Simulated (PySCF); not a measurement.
Molecule: `InChI=1S/C5H6N2/c6-5-2-1-3-7-4-5/h1-4H,6H2`.

Molfile (atoms numbered from 1):
```
C5H6N2
     RDKit          3D

 13 13  0  0  0  0  0  0  0  0999 V2000
    2.2057   -0.2893    0.0155 N   0  0  0  0  0  0  0  0  0  0  0  0
    0.8537   -0.0353   -0.0052 C   0  0  0  0  0  0  0  0  0  0  0  0
   -0.0972   -1.0388    0.2316 C   0  0  0  0  0  0  0  0  0  0  0  0
   -1.4478   -0.7242    0.1479 C   0  0  0  0  0  0  0  0  0  0  0  0
   -1.8236    0.5806   -0.1684 C   0  0  0  0  0  0  0  0  0  0  0  0
   -0.9312    1.5424   -0.3925 N   0  0  0  0  0  0  0  0  0  0  0  0
    0.3560    1.2471   -0.3139 C   0  0  0  0  0  0  0  0  0  0  0  0
    2.8175    0.5098    0.1155 H   0  0  0  0  0  0  0  0  0  0  0  0
    2.5136   -1.1039    0.5291 H   0  0  0  0  0  0  0  0  0  0  0  0
    0.2264   -2.0552    0.4749 H   0  0  0  0  0  0  0  0  0  0  0  0
   -2.2063   -1.4897    0.3289 H   0  0  0  0  0  0  0  0  0  0  0  0
   -2.8810    0.8574   -0.2405 H   0  0  0  0  0  0  0  0  0  0  0  0
    1.0659    2.0636   -0.5055 H   0  0  0  0  0  0  0  0  0  0  0  0
  1  2  1  0
  2  3  1  0
  3  4  2  0
  4  5  1  0
  5  6  2  0
  6  7  1  0
  7  2  2  0
  1  8  1  0
  1  9  1  0
  3 10  1  0
  4 11  1  0
  5 12  1  0
  7 13  1  0
M  END
```

Geometry PBE0-D3(BJ)/def2-SVP throughout; GIAO in PySCF 2.14.0 with density-fitted response routines, gas phase, one conformer, non-relativistic; equivalent atoms averaged; basis pcSseg-1.

For orientation, PBE gives these shifts δ (against NH3, TMS at the same level): N1 78.0, C2 143.0, C5 141.0, C7 136.9, C4 125.8, C3 118.7, H13 8.00, H12 7.97, H10 6.52 ppm.

A run gave: N1 67.7, C2 143.1, C5 140.7, C7 136.6, C4 125.6, C3 119.3, H13 8.03, H12 8.01, H10 6.66 ppm (shifts δ (against NH3, TMS at the same level)).

**Question.** Which functional was used in that run?
A. PBE0
B. BHandHLYP
C. wB97X-D
D. B97-2

**Answer.** D. C2 tells them apart best: B97-2 gives 143.1, wB97X-D gives 148.3, PBE0 gives 146.2, BHandHLYP gives 150.3 ppm.

Wall times with 13 atoms in the input: PBE0/pcSseg-1 NMR shielding, 12 s; B97-2/pcSseg-1 NMR shielding, 12 s; BHandHLYP/pcSseg-1 NMR shielding, 13 s; wB97X-D/pcSseg-1 NMR shielding, 18 s; PBE/pcSseg-1 NMR shielding, 23 s. They ran on one thread (processor not recorded). Each time covers all that its run computed.
